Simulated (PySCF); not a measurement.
## Which determinant of AtF lies lowest?

Unrestricted PBE0; basis At def2-SVP with ECP60, F def2-SVP; scalar-relativistic core potentials; PySCF 2.14. Outer shells of the fragments: At 5d10 6s2 6p5; F 2s2 2p5.

Followed along the bond (rough minima from three points):

| 2Ms+1 | unpaired | ⟨S²⟩ at the start | R at minimum (Å) | Te (eV) |
| --- | --- | --- | --- | --- |
| 1 | none | 0.00 | 2.05 | 0.00 |
| 3 | σ ↑, π ↑ | 2.00 | none in the scan | ≤ 1.40 |

Solutions found at the starting distance of 2.040 Å, counted from the lowest of them; the search is not exhaustive and high or unbound solutions are not listed, so other states can lie among these:

| 2Ms+1 | unpaired | term | E (eV) | ⟨S²⟩ | ⟨Lz²⟩ | μ (D) |
| --- | --- | --- | --- | --- | --- | --- |
| 1 | none | ¹Σ⁺ | 0.00 | 0.00 | 0.00 | -2.80 |
| 3 | σ ↑, π ↑ | ³Π | 1.72 | 2.00 | 1.00 | -2.43 |
| 1 | σ ↑, π ↓ | mixed | 2.03 | 1.00 | 1.00 | -2.37 |
| 3 | π ↑↑ | ³Σ⁻ | 4.59 | 2.00 | 0.00 | -1.81 |
| 1 | π ↑↓ | mixed | 4.89 | 1.00 | 2.01 | -1.76 |
| 3 | σ ↑↑ | ³Σ⁺ | 5.73 | 2.00 | 0.00 | 1.10 |

A term symbol is given only where ⟨S²⟩ and ⟨Lz²⟩ are close to those of a pure state; real π, δ and φ orbitals otherwise mix terms. A positive dipole means At(−)F(+).

Spin–orbit coupling is left out, which matters for elements this heavy, above all for dissociation energies. Counting both spins, an empty level lies below a filled one in some of these solutions, because spin and occupation are held.

The PySCF run behind this (2 atoms in its input) took 3.2 s on one thread (processor not recorded).
